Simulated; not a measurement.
CH4BNO can be A, `B1NCO1`, or B, `BN=CO`.

Calculated with an electronic-structure code (gas phase, PBE0-D4/def2-TZVP geometries, no zero-point term in ΔE). CCSD(T)/CBS adds triple-zeta CCSD(T) − MP2 to the extrapolated MP2 energy (def2 sets, frozen cores). Functionals use def2-TZVPP. B3LYP here is the variant with VWN-RPA as its local correlation; programs differ in this. Each species was taken in one conformer, which may not be the lowest.

Question: Which is lower in electronic energy at CCSD(T)/CBS, and by how much? (An estimate is asked.)

Answer: Computed: A, by 20.3 kcal/mol.

Question: Give E(B) − E(A) in kcal/mol with HF/def2-TZVPP, PBE0-D4, CCSD(T)/def2-TZVPP, B3LYP-D4, B2PLYP, ωB97M-V, PBE-D4. (Estimate.)

Answer: Computed: HF/def2-TZVPP 18.0, PBE0-D4 19.3, CCSD(T)/def2-TZVPP 19.5, B3LYP-D4 14.5, B2PLYP 16.6, ωB97M-V 19.6, PBE-D4 15.5. None reverses the order clearly.

Question: Does the order hold for the free energy at 298.15 K (harmonic terms from PBE0-D4)? (An estimate is asked.)

Answer: Computed: Yes: G(B) − G(A) = +17.9 kcal/mol, for one conformer each.

Largest T1 diagnostic: 0.015.

From BLYP to BHLYP (50 % exact exchange), in def2-TZVPP and without D4, E(B) − E(A) moves by +7.4 kcal/mol. At CCSD(T), def2-SVP lies −1.7 kcal/mol from the extrapolated value and def2-TZVPP −0.8 kcal/mol.

Wall-clock times of runs on species here (8 atoms): PBE-D4/def2-TZVPP single point (2 runs), 1.7 to 3.1 s each; PBE0-D4/def2-TZVP vibrational analysis (2 runs), 62 s to 2 min each. They ran on 2 threads of Arm Neoverse N1 or Arm Neoverse V2. The hosts were shared, so the times are rough. The program was a development build.
